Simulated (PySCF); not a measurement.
Si(F)2(Cl)(vinyl) (C2H3ClF2Si), SMILES Cl[Si](F)(F)C=C.

Geometry optimised at B3LYP-D3(BJ)/def2-SVP. One conformer was computed; it need not be the lowest.

Two levels are set side by side: PBE/def2-TZVP (PySCF) and HF/def2-TZVP (PySCF). Same geometry, gas phase. Differences are taken from unrounded values.

| quantity | HF | PBE | PBE minus HF |
|---|---|---|---|
| orbital gap (eV) | 13.75 | 5.31 | -8.43 |
| highest occupied level (eV) | -11.24 | -7.62 | 3.62 |
| lowest empty level (eV) | 2.51 | -2.30 | -4.81 |
| dipole moment (D) | 2.85 | 2.48 | -0.37 |
| mean polarisability (bohr³) | 53.0 | 58.4 | 5.4 |

Without exact exchange PBE keeps part of each electron's self-repulsion, which lifts occupied levels and narrows the gap. PBE's more diffuse valence density responds more strongly to a field. Differences between two approximate levels are no errors against the true value.

Rough cost on one machine, each run with all the roots and properties that it gave: HF against PBE about 1/2.
